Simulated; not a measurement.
Gas-phase electronic energies from the program, PBE0-D4/def2-TZVP geometries. CBS: MP2 limit from def2 TZ/QZ plus the TZ coupled-cluster correction, frozen cores. This one scheme is used for every species. DFT in def2-TZVPP. B3LYP here is the variant with VWN-RPA as its local correlation; programs differ in this. For Ga outer-core shells are correlated without core-valence functions, which leaves a few kJ/mol of doubt a bond. Scalar relativity is left out up to krypton. One conformer a species, not always the lowest.

Reaction (hydrogenolysis of a C–F bond): `[OH][Ga]([OH])[CH2]F` + H₂ → `[CH3][Ga]([OH])[OH]` + H–F

```
             level  ΔE (kcal/mol)  difference from CCSD(T)/CBS
         r2SCAN-D4          -30.7                          3.8
           PBE0-D4          -32.4                          2.1
               PBE          -30.4                          4.1
              PBE0          -32.6                          1.9
             B3LYP          -30.7                          3.8
     HF/def2-QZVPP          -32.9                          1.6
    MP2/def2-QZVPP          -36.0                         -1.5
SCS-MP2/def2-QZVPP          -34.3                          0.2
      HF/CBS(def2)          -32.9                          1.6
     MP2/CBS(def2)          -36.4                         -1.9
       CCSD(T)/CBS          -34.5                            0
```

Largest T1 diagnostic among the species: 0.014.

From PBE to PBE0 (25 % exact exchange), in def2-TZVPP and without D4, ΔE moves by −2.2 kcal/mol.

CCSD(T)/CBS has its own doubt, a few kJ/mol and more with outer-core shells, so smaller differences from it don't rank the levels.

Wall-clock times of runs on species here (2 to 9 atoms): CCSD(T)/def2-QZVPP single point (2 runs), 0.15 to 0.75 s each on 2 threads; PBE0-D4/def2-TZVP vibrational analysis (3 runs), 0.15 to 69 s each on 2 to 4 threads; PBE0-D4/def2-TZVP relaxation (4 runs), 0.15 to 20 s each on 2 to 4 threads; CCSD(T)/def2-TZVPP single point (4 runs), 0.1 s to 2.6 min each on 2 to 4 threads. They ran on Arm Neoverse V2 or Intel Xeon Platinum 8488C (where recorded). Some hosts were shared, and the program was a development build.
